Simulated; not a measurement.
All-electron atom: Sm V in [Kr] 4d10 4f4 5s1.5 5p6 6p0.5 (fractional occupations, a model configuration). Method: Dirac Kohn-Sham, PW91, spin-unpolarised, spherical densities, finite nucleus; open shells are shared between the two j in proportion to 2j + 1; Fermi nuclear charge, rms radius 5.0819 fm; computed with a radial shooting solver on a logarithmic mesh with Libxc functionals.

Radial electron density D(r) = 4 pi r^2 rho(r):

```
   r/bohr * D(r) (the largest magnitude, 107, reaches the edge; | marks zero)
 0.004251 |                *
 0.005715 |                       *
 0.007746 |                              *
  0.01041 |                                      *
  0.01411 |                                          *
  0.01898 |                                         *
  0.02572 |                                      *
  0.03457 |                                      *
  0.04686 |                                             *
  0.06351 |                                                      *
  0.08538 |                                                    *
   0.1157 |                                          *
   0.1556 |                                            *
   0.2108 |                                               *
   0.2835 |                               *
   0.3842 |                  *
   0.5165 |                      *
      0.7 |                *
   0.9487 |       *
    1.276 |    *
    1.729 |  *
    2.324 |*
     3.15 *
    4.235 *
    5.739 *
    7.717 *
```

D(r) has 4 maxima, at r = 0.0159, 0.0699, 0.196, 0.538 bohr, and minima at 0.0307, 0.128, 0.390 bohr, inside which lie 2.02, 11.14, 29.21 electrons.

Run time: the run behind this needed 0.17 s of wall time on one thread (processor not recorded).
